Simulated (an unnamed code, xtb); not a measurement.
System: sum formula SnOH, net charge 1, singlet state. SMILES: [OH+]=[Sn]

Atoms: O1, Sn2, H3. Bonds: O1-Sn2, O1-H3.

Optimised bond lengths (Å) and angles (degrees) at several levels: GFN-FF with xtb; GFN2-xTB with xtb; SVWN5/def2-TZVP with the unnamed code; r2SCAN/def2-TZVP with the unnamed code; B3LYP-D3(BJ)/def2-TZVP with the unnamed code. The GFN-FF, SVWN5 and r2SCAN runs started from the B3LYP-D3(BJ) geometry made exactly linear (C∞v), with no frequency check, so their angle is held by symmetry.

```
coordinate  GFN-FF  GFN2-xTB  SVWN5/def2-TZVP  r2SCAN/def2-TZVP  B3LYP-D3(BJ)/def2-TZVP
----------  ------  --------  ---------------  ----------------  ----------------------
O1-Sn2       1.890     1.944              ___             1.866                   1.875
O1-H3        0.959     0.976              ___             0.964                   0.964
Sn2-O1-H3    180.0     180.0            180.0             180.0                   180.0
```

Task: Fill in the missing entries.

Result: 
- O1-Sn2, SVWN5/def2-TZVP: 1.861
- O1-H3, SVWN5/def2-TZVP: 0.976
